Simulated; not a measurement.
Relaxation path of S3Si2 (start arrangement: trapezoid, atoms in the order Si-S-S-S-Si). Method: PBE-D3(BJ)/def2-TZVP, restricted as run.

```xyz
5

Si    -2.1785    -0.7581     0.0000
S     -1.0892     1.1372     0.0000
S      0.0000    -0.7581     0.0000
S      1.0892     1.1372     0.0000
Si     2.1785    -0.7581     0.0000
```
Charge 0, spin multiplicity 1.

Energy above the end point at the optimiser's evaluations (trial steps that it rejected included):

| evaluation | kcal/mol |
|---|---|
| 1 | 151.77 |
| 2 | 112.59 |
| 3 | 76.00 |
| 4 | 43.71 |
| 5 | 15.14 |
| 6 | 2.33 |
| 7 | 0.57 |
| 8 | 0.56 |
| 9 | 0.00 |
| 10 | 0.00 |
| 11 | 0.00 |

Distances along the way (Å):

| evaluation | S2–S3 | S3–S4 |
|---|---|---|
| 1 | 2.19 | 2.19 |
| 3 | 2.62 | 2.62 |
| 5 | 3.07 | 3.07 |
| 7 | 3.35 | 3.35 |
| 9 | 3.33 | 3.33 |
| 11 | 3.32 | 3.32 |

Outcome: the atoms rearrange to a network that is planar, 5 bonds (3 S with 2 neighbours, 2 Si with 2 neighbours); minimum (C2v). The multiplicity was held at 1; other spin states were not compared, and one may lie lower.
